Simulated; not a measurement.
Exchange energies: the exact (Fock) value of the Kohn-Sham orbitals and density-functional approximations, in hartree. Species: Br2+ [Ar] 3d10 4s2 4p3; Al3+ [Ne]. Calculated with a radial shooting solver on a logarithmic mesh with Libxc functionals: non-relativistic Kohn-Sham, PBE, spin-polarised, spherical densities, point nucleus. Every spin shell is full or empty, so the densities are truly spherical. Functionals are evaluated on that one density, not self-consistently.

| functional | Br2+ | Al3+ |
|---|---|---|
| exact | -88.9945 | -17.4057 |
| LDA | -84.038 | -15.904 |
| PBE | -88.667 | -17.294 |
| revPBE | -88.841 | -17.387 |
| RPBE | -88.905 | -17.413 |
| WC | -88.157 | -17.094 |
| AM05 | -84.455 | -16.120 |
| SOGGA | -86.748 | -16.741 |
| B86b | -89.096 | -17.410 |
| APBE | -89.422 | -17.501 |
| TPSS | -88.951 | -17.455 |
| revTPSS | -88.321 | -17.349 |
| Tao-Mo | -88.446 | -17.399 |

Time and hardware: of two timed runs behind this, the shorter needed 0.09 s of wall time and the longer 0.17 s, on one thread (processor not recorded).
